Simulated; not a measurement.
The numbers below are computed, except where a source is named.
Correlation energies from several functionals, in hartree. Species: C4+ [He]; In46+ [He] 2s1; Ac2+ [Rn] 7s1; He+ 1s1; Ag [Kr] 4d10 5s1. Code: a radial shooting solver on a logarithmic mesh with Libxc functionals. Model: non-relativistic Kohn-Sham, exchange-only B88, spin-polarised, spherical densities, point nucleus. Every spin shell is full or empty, so the densities are truly spherical. Functionals are evaluated on that one density, not self-consistently.

| functional | C4+ | In46+ | Ac2+ | He+ | Ag |
|---|---|---|---|---|---|
| PW92 | -0.17280 | -0.36334 | -9.2109 | -0.029382 | -4.4387 |
| PZ | -0.17221 | -0.36392 | -9.2219 | -0.029505 | -4.4362 |
| Wigner | -0.10707 | -0.11960 | -4.6885 | 0 | -2.4899 |
| Chachiyo | -0.16979 | -0.36054 | -9.1147 | -0.029157 | -4.3785 |
| PBEsol | -0.060250 | -0.077984 | -6.0801 | -0.0083438 | -2.7974 |
| LYP | -0.050226 | -0.095132 | -4.7563 | 0 | -2.3632 |
| P86 | -0.058188 | -0.26766 | -6.1140 | 0.0024152 | -2.7989 |
| PW91 | -0.056929 | -0.092249 | -5.8325 | -0.0072060 | -2.6676 |
| AM05 | -0.15061 | -0.31819 | -8.6937 | -0.025662 | -4.1302 |
| OP (B88) | -0.071581 | -0.091223 | -4.6675 | 0 | -2.2924 |
| revTPSS | -0.050122 | -0.059173 | -5.4758 | 0 | -2.5015 |
| B95 | -0.063913 | -0.12894 | -6.7932 | 0 | -2.9925 |
| Tao-Mo | -0.032537 | -0.041712 | -5.3193 | 0 | -2.3833 |

Time and hardware: 5 timed runs behind this took 0.04 to 0.29 s of wall time each (median 0.06 s), on one thread of Arm Neoverse V2. The hosts were shared, so the times are rough.
